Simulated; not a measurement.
Results of a calculation; reference values are marked as such.
All-electron atom: C V in 1s1.75 2p0.25 (fractional occupations, a model configuration).

Level of theory: Dirac Kohn-Sham, BP86, spin-unpolarised, spherical densities, finite nucleus; open shells fill j = l - 1/2 first; Fermi nuclear charge, rms radius 2.4702 fm (a radial shooting solver on a logarithmic mesh with Libxc functionals).

Energy parts (eV):
total: -807.019
kinetic: 807.183
electron-nucleus: -1692.067
Hartree: 163.057
exchange-correlation: -85.193

Orbitals (lengths in bohr, moments of r in powers of bohr; <r^-3> diverges for s and p1/2; r(90%) holds 90 % of the orbital's charge):
| orbital | occ. | eigenvalue (eV) | <r^-3> | r(90%) | <1/r> | small-component weight |
|---|---|---|---|---|---|---|
| 1s1/2 | 1.75 | -371.3940 | - | 0.472 | 5.753 | 4.40e-04 |
| 2p1/2 | 0.25 | -66.8371 | - | 1.73 | 1.181 | 7.43e-05 |
| 2p3/2 | 0 | -66.8100 | 4.703 | 1.73 | 1.181 | 7.43e-05 |

The highest occupied level is 2p1/2 at -66.837 eV. Summed over all electrons, <r^2> = 0.5115 bohr^2, which gives a Langevin (diamagnetic) susceptibility term of -0.405 x 10^-6 cm^3/mol. The density falls to 0.001 e/bohr^3 at r = 1.89 bohr. The electron density at the nucleus is 112.7 e/bohr^3.

Run on one thread of a shared host, so times are rough (Arm Neoverse V2): 0.03 s of CPU time, 0.03 s wall, 14 iterations on 2189 mesh points.
